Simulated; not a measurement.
Reaction (redistribution): `[SiH3][O][In]([SH])[Br]` + `C=N[SiH2]N` → `[NH2][In]([SH])[O][SiH3]` + `C=N[SiH2]Br`

Calculated with an electronic-structure code (gas phase, PBE0-D4/def2-TZVP geometries, no zero-point term in ΔE). CBS: MP2 limit from def2 TZ/QZ plus the TZ coupled-cluster correction, frozen cores. DFT in def2-TZVPP. B3LYP here is the variant with VWN-RPA as its local correlation; programs differ in this. def2 core potentials past Kr. For Br, In outer-core shells are correlated without core-valence functions, which leaves a few kJ/mol of doubt a bond. Scalar relativity is left out up to krypton. Each species was taken in one conformer, which may not be the lowest.

`[SiH3][O][In]([SH])[Br]`:

Z-matrix (Å, degrees):
```
Si
O 1 1.635
H 1 1.486 2 108.4
H 1 1.490 2 111.3 3 119.7
H 1 1.490 2 111.4 3 -119.8
In 2 1.966 1 135.4 3 176.7
Br 6 2.445 2 116.6 1 -0.4
S 6 2.351 2 118.0 1 179.6
H 8 1.346 6 91.5 2 -0.0
```

`C=N[SiH2]N`:

```xyz
10

C    -0.663   -1.594   -1.010
N    -0.051   -1.143   -0.009
Si   -0.240    0.500    0.567
N     1.223    1.377    0.658
H    -0.516   -2.632   -1.334
H    -1.370   -1.005   -1.620
H    -1.153    1.247   -0.349
H    -0.799    0.383    1.935
H     1.919    1.133    1.343
H     1.651    1.734   -0.181
```

`[NH2][In]([SH])[O][SiH3]`:

Cartesian coordinates in Å:
```
N 1.003 -1.010 -1.792
In 0.204 0.678 -1.057
S 0.008 2.832 -1.994
O -0.356 0.604 0.847
Si -0.476 -0.566 1.967
H 0.958 -1.138 -2.793
H 0.696 -1.856 -1.333
H -0.482 3.323 -0.842
H -0.301 -1.924 1.359
H -1.816 -0.532 2.616
H 0.563 -0.410 3.023
```

`C=N[SiH2]Br`:

```xyz
8

C    -1.010    0.693    0.942
N    -0.881   -0.080   -0.043
Si    0.664   -0.632   -0.607
Br    0.984    0.182   -2.640
H    -0.171    1.094    1.532
H    -2.008    1.010    1.264
H     1.787   -0.160    0.249
H     0.636   -2.107   -0.697
```

```json
{"level": "PBE-D4", "ΔE (kcal/mol)": "18.9", "difference from CCSD(T)/CBS": "-0.5"}
{"level": "PBE0-D4", "ΔE (kcal/mol)": "20.4", "difference from CCSD(T)/CBS": "1.0"}
{"level": "B3LYP-D4", "ΔE (kcal/mol)": "21.1", "difference from CCSD(T)/CBS": "1.7"}
{"level": "ωB97X-V", "ΔE (kcal/mol)": "20.3", "difference from CCSD(T)/CBS": "0.9"}
{"level": "ωB97M-V", "ΔE (kcal/mol)": "20.6", "difference from CCSD(T)/CBS": "1.2"}
{"level": "B2PLYP", "ΔE (kcal/mol)": "20.7", "difference from CCSD(T)/CBS": "1.3"}
{"level": "PBE", "ΔE (kcal/mol)": "19.0", "difference from CCSD(T)/CBS": "-0.4"}
{"level": "PBE0", "ΔE (kcal/mol)": "20.4", "difference from CCSD(T)/CBS": "1.0"}
{"level": "B3LYP", "ΔE (kcal/mol)": "21.3", "difference from CCSD(T)/CBS": "1.9"}
{"level": "SCS-MP2/def2-TZVPP", "ΔE (kcal/mol)": "19.8", "difference from CCSD(T)/CBS": "0.4"}
{"level": "CCSD/def2-TZVPP", "ΔE (kcal/mol)": "20.6", "difference from CCSD(T)/CBS": "1.2"}
{"level": "CCSD(T)/def2-TZVPP", "ΔE (kcal/mol)": "19.9", "difference from CCSD(T)/CBS": "0.5"}
{"level": "HF/def2-QZVPP", "ΔE (kcal/mol)": "25.4", "difference from CCSD(T)/CBS": "6.0"}
{"level": "SCS-MP2/def2-QZVPP", "ΔE (kcal/mol)": "19.6", "difference from CCSD(T)/CBS": "0.2"}
{"level": "MP2/CBS(def2)", "ΔE (kcal/mol)": "18.9", "difference from CCSD(T)/CBS": "-0.5"}
{"level": "CCSD/CBS(def2)", "ΔE (kcal/mol)": "20.1", "difference from CCSD(T)/CBS": "0.7"}
{"level": "CCSD(T)/CBS", "ΔE (kcal/mol)": "19.4", "difference from CCSD(T)/CBS": "0"}
```

Largest T1 diagnostic among the species: 0.015.

In def2-TZVPP, CCSD(T) changes the Hartree–Fock value by −5.5 kcal/mol (the triples alone add −0.7 kcal/mol) and MP2 changes it by −6.0 kcal/mol. From PBE to PBE0 (25 % exact exchange), in def2-TZVPP and without D4, ΔE moves by +1.4 kcal/mol.

CCSD(T)/CBS has its own doubt, a few kJ/mol and more with outer-core shells, so smaller differences from it don't rank the levels.

Wall times of runs on species here (8 to 11 atoms): PBE-D4/def2-TZVPP single point (4 runs), 1.6 to 10 s each on 2 to 4 threads; B97M-V/def2-TZVPP single point (3 runs), 6 to 28 s each on 2 to 4 threads; MP2/def2-QZVPP single point (4 runs), 9.5 to 19 s each on 2 to 4 threads, plus one NVIDIA H100 GPU for 2 of the runs; wB97X-V/def2-TZVPP single point (4 runs), 5.5 to 33 s each on 2 to 4 threads; PBE0-D4/def2-TZVP relaxation (4 runs), 18 s to 1.7 min each on 2 to 4 threads, plus one NVIDIA H100 GPU for 2 of the runs; PBE0-D4/def2-TZVP vibrational analysis (2 runs), 72 s to 2.3 min each on 2 to 4 threads. They ran on various AMD EPYC, Arm Neoverse and Intel Xeon processors (where recorded). Some hosts and some GPUs were shared, so the times are rough. The program was a development build.
